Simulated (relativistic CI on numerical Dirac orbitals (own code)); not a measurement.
# What each ingredient does to the levels of Es³²⁺

Base calculation: Dirac-Coulomb-Breit CI, KLI orbitals optimised for each configuration, model QED (radiative potential, 1s self-energy scaled to tabulated hydrogen-like ionisation energies), unscaled Slater integrals.

CI space (outside the closed core [Kr] 4d10): 4f¹⁴5s²5p⁵, 4f¹⁴5s5p⁶, 4f¹⁴5s²5p⁴5d, 4f¹⁴5s5p⁵5d, 4f¹⁴5s²5p⁴5f, 4f¹⁴5s²5p⁴5g, 4f¹⁴5s5p⁵5f, 4f¹³5s²5p⁶, 4f¹⁴5p⁶5d, 4f¹⁴5s²5p⁴6s, 4f¹⁴5s5p⁴5d², 4f¹⁴5s²5p³5d5f, 4f¹⁴5s5p⁵5g, 4f¹⁴5s²5p⁴6p, 4f¹⁴5p⁶5f, 4f¹⁴5p⁶6s, 4f¹³5s²5p⁵5d, 4f¹⁴5s5p⁴5d6s, 4f¹⁴5s5p⁵6s, 4f¹⁴5s²5p⁴6d, 4f¹⁴5s²5p³5f6s, 4f¹⁴5p⁶5g, 4f¹⁴5s5p⁵6p, 4f¹⁴5s5p⁴5d5g, 4f¹⁴5s²5p³5d², 4f¹⁴5s²5p²5d³, 4f¹⁴5s5p³5d³, 4f¹⁴5s²5p²5d²5f, 4f¹⁴5s²5p²5d²5g, 4f¹⁴5s5p³5d²5f, 4f¹⁴5s²5p³6s², 4f¹⁴5s²5p²5d6s², 4f¹⁴5s5p³5d6s², 4f¹⁴5s²5p²5f6s², 4f¹⁴5s²5p²5g6s², 4f¹⁴5s5p³5f6s². Double excitations out of closed p, d and f shells are left out; levels of such configurations are missing from the list, as are those of other unlisted configurations, and high levels can miss mixing partners. These lack a partner that the ground configuration has and come out too high: 4f¹⁴5s²5p⁴6s, 4f¹⁴5s5p⁵5g, 4f¹⁴5s²5p⁴6p, 4f¹³5s²5p⁵5d, 4f¹⁴5s5p⁵6s.

The lowest level and the first level of each name with at least 55 % of one term (blank where a level has no safe partner in the second run):

```
             Level  Base (cm⁻¹)  Shift (cm⁻¹)
 4f¹⁴5s²5p⁵ ²P°3/2            0             0
 4f¹⁴5s²5p⁵ ²P°1/2       891658            +9
4f¹⁴5s²5p⁴5d ²D3/2      1048273         +1591
4f¹⁴5s²5p⁴5d ⁴F9/2      1138731         +1589
   4f¹⁴5s5p⁶ ²S1/2      1596782          +880
4f¹⁴5s²5p⁴5d ⁴D1/2      1833702         +1592
4f¹⁴5s²5p⁴5d ²G7/2      1890350         +1604
4f¹⁴5s²5p⁴5d ²G9/2      2043003         +1601
```

At this charge energies of transitions that change n are usually good to better than 1 %, and those within a shell (Δn = 0) to a few per cent.

Problem. One thing was changed in a second run, which moved the levels as shown. Which?
A. QED terms removed
B. Breit term removed
C. configuration mixing switched off
D. one mean potential for all configurations
E. P86 correlation estimate

Solution. E. P86 correlation estimate. A correlation estimate moves all levels of a configuration together before mixing; mixed levels move by a weighted share.

LS names give the leading component of a level, which can be under half, so a name can repeat, a term be missing and a line seem to break the LS rules.

Cost: two timed runs behind this took 13 s of wall time each, on one thread of Intel Xeon 6975P-C (Granite Rapids). The hosts were shared, so the times are rough.
